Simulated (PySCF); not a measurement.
Two-component Hartree-Fock for Am⁶⁴⁺ (americium, charge +64)

Start: [Ar] 3d10 4s2 4p1; 4p1/2 filled at m_j = +1/2. Calculated with PySCF 2.14 in an uncontracted even-tempered set (15 s from 12 bohr⁻², ratio 2.8; 14 p from 16 bohr⁻², ratio 2.8; 8 d from 28 bohr⁻², ratio 2.8; 4 f from 63 bohr⁻², ratio 3): generalised Hartree-Fock with the X2C-1e Hamiltonian and a Gaussian nucleus; one run each with spin-orbit coupling (SO) switched off, then screened by Boettger's factors.

| spinor shell | electrons | ε, spin-free (eV) | ε, screened SO (eV) | weight of nominal j (screened SO) | rms radius, screened SO (bohr) |
| --- | --- | --- | --- | --- | --- |
| 1s1/2 | 2 | -129880.1 | -129780.5 | 1.000 | 0.0145 |
| 2s1/2 | 2 | -28005.2 | -27972.3 | 1.000 | 0.0588 |
| 2p1/2 | 2 | -23788.2 | -27139.3 | 1.000 | 0.0491 |
| 2p3/2 | 4 | -23788.2 | -22622.7 | 1.000 | 0.0590 |
| 3s1/2 | 2 | -9992.7 | -9980.8 | 1.000 | 0.149 |
| 3p1/2 | 2 | -8801.8 | -9617.4 | 1.000 | 0.140 |
| 3p3/2 | 4 | -8801.8 | -8506.7 | 1.000 | 0.158 |
| 3d3/2 | 4 | -7835.0 | -7964.6 | 1.000 | 0.136 |
| 3d5/2 | 6 | -7835.0 | -7740.1 | 1.000 | 0.141 |
| 4s1/2 | 2 | -4851.9 | -4848.4 | 1.000 | 0.307 |
| 4p1/2 | 1 | -4448.4 | -4722.7 | 1.000 | 0.294 |

| quantity | spin-free | screened SO |
| --- | --- | --- |
| E (hartree) | -26764.63779 | -26875.66953 |
| M_J | 1/2 | 1/2 |
| ⟨J²⟩ | 1.141 | 0.750 |
| ⟨L²⟩ | 2.001 | 2.163 |
| ⟨S²⟩ | 0.750 | 0.912 |

Each row is a mean over spinors that exchange with the open shell spreads.

Breit and QED terms are absent; they matter most for the inner s and p1/2 levels.

Densities and radii are taken from the X2C orbitals without a picture-change correction, which distorts them close to the nucleus.

Without spin-orbit coupling the j labels of p, d and f shells carry no meaning; the spin-free column gives the mean over the occupied spinors of each nl shell, and its ⟨J²⟩ belongs to a mixture of degenerate components.
